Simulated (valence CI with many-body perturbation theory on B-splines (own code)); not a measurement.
# Which ion has this spectrum?

A relativistic CI+MBPT calculation for an atom or ion with 50 electrons gives these levels (cm⁻¹):

| J | Parity | E | g |
| --- | --- | --- | --- |
| 4 | even | 0 | 0.78 |
| 2 | even | 53924 | 0.85 |
| 0 | even | 172422 |  |
| 5 | even | 211730 | 0.94 |
| 4 | even | 242559 | 0.94 |
| 1 | even | 256090 | 0.27 |
| 6 | even | 260925 | 0.96 |
| 7 | even | 268425 | 0.98 |
| 3 | even | 270950 | 0.94 |
| 8 | even | 273405 | 0.99 |
| 2 | even | 274763 | 0.78 |
| 3 | even | 282088 | 1.07 |
| 2 | even | 295495 | 1.28 |
| 5 | even | 316173 | 1.04 |

The energies are calculated, and their last digits are not significant.

Task: Which is it?
A. No52+
B. Lr53+
C. Sg56+
D. Db55+

Result: D. Db55+, ground level (4f5/2^4) J=4.

Run time: the run behind this needed 2.3 min (wall time) on one thread of Intel Xeon at 2.3 GHz. The host was shared, so the time is rough.
